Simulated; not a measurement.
Gas-phase electronic energies from the program, PBE0-D4/def2-TZVP geometries. CCSD(T)/CBS adds triple-zeta CCSD(T) − MP2 to the extrapolated MP2 energy (def2 sets, frozen cores). This one scheme is used for every species. DFT in def2-TZVPP. B3LYP here is the variant with VWN-RPA as its local correlation; programs differ in this. For Ga outer-core shells are correlated without core-valence functions, which leaves a few kJ/mol of doubt a bond. Scalar relativity is left out up to krypton. One conformer a species, not always the lowest.

Reaction (ligand exchange at a Ga–O bond): `C[O][GaH][OH]` + HCl → `[OH][GaH][Cl]` + CH₃OH

Question: Is it downhill or uphill in electronic energy at CCSD(T)/CBS, and by how much? (Best estimate.)

Answer: The calculation gave: Downhill: ΔE = -64.7 kJ/mol.

Question: What do these levels give: PBE-D4, B97M-V, B2PLYP, B3LYP, MP2/def2-TZVPP, HF/CBS(def2)? (Estimate.)

Answer: The calculation gave: PBE-D4 -67.1, B97M-V -68.9, B2PLYP -65.6, B3LYP -69.4, MP2/def2-TZVPP -61.8, HF/CBS(def2) -80.2 kJ/mol.

Largest T1 diagnostic among the species: 0.015.

From r2SCAN to r2SCAN0 (25 % exact exchange), in def2-TZVPP and without D4, ΔE moves by −4.9 kJ/mol. In def2-TZVPP, CCSD(T) changes the Hartree–Fock value by +20.3 kJ/mol (the triples alone add +2.1 kJ/mol) and MP2 changes it by +19.7 kJ/mol.

Wall times of runs on species here (2 to 9 atoms): PBE0-D4/def2-TZVPP single point (4 runs), 0.2 to 3 s each on 2 threads; PBE0-D4/def2-TZVP vibrational analysis (4 runs), 1.5 s to 2.4 min each on 2 threads, plus one NVIDIA H100 GPU for one of the runs. The processor was AMD EPYC 7R13 (where recorded). Some hosts and some GPUs were shared with other jobs. The program was a development build.
